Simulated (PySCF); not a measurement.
Atom-mapped SMILES (the numbers label the heavy atoms): `[CH3:1][c:2]1[cH:3][cH:4][c:5]([C:6](=[O:7])[Cl:8])[cH:9][c:10]1[CH3:11]`. Each H is labelled by its parent atom.

PySCF calculation with geometry: GFN2-xTB and shieldings: GIAO PBE0/pcSseg-1; rapidly exchanging positions averaged, no solvent, a single conformation, non-relativistic Hamiltonian.

δ = σ(ref) − σ, references computed at the same level: ¹³C (σ = 186.93 ppm), ¹H (σ = 31.72 ppm) against TMS; H2O for ¹⁷O (σ = 336.08 ppm); HCl for ³⁵Cl (σ = 949.78 ppm).

```csv
atoms,nucleus,count,δ (ppm)
C10,¹³C,1,142.7
H(C1),¹H,3,2.43
C9,¹³C,1,138.6
C1,¹³C,1,?
C11,¹³C,1,?
Cl8,³⁵Cl,1,402
O7,¹⁷O,1,554.8
H(C3),¹H,1,?
C4,¹³C,1,139.5
C6,¹³C,1,176.4
H(C9),¹H,1,?
H(C11),¹H,3,2.41
C3,¹³C,1,135.2
H(C4),¹H,1,8.50
C5,¹³C,1,134.2
C2,¹³C,1,?
```

Problem. Complete the table.

Solution. 
- C2: 152.1 ppm, substituted aromatic carbon
- C1: 23.4 ppm, methyl carbon on an aromatic ring; aliphatic region, no heteroatom directly attached
- C11: 22.7 ppm, methyl carbon on an aromatic ring; a saturated carbon with 1 carbon neighbour and no heteroatom attached
- H(C9): 8.30 ppm, hydrogen on an aromatic CH; ring current plus the deshielding of an ortho carbonyl group
- H(C3): 7.57 ppm, hydrogen on an aromatic CH; the ring current deshields protons in the ring plane

Carbons that carry Cl, above all several Cl atoms, come out too deshielded, partly because spin–orbit coupling is missing. Shifts are as computed. Against solution values, carbons near 30 ppm lie about +3 ppm off and those near 130 ppm about +5 ppm; carbons on Cl a further +6 ppm. Of 1211 compounds with measured shifts, 218 miss one by over three times the rms of a fit or turn the order of signals round; such compounds aren't used in these exercises. Unscaled 17O shifts of doubly bonded oxygen tend to come out too high, by tens of ppm or more. Experimental scales use liquid or dissolved standards, which lie at an offset from isolated H2O (liquid H2O: subtract about 36 ppm).

Cost: the PBE0/pcSseg-1 NMR shielding run behind this (20 atoms in its input) needed 2.6 min (wall time) on one thread (processor not recorded).
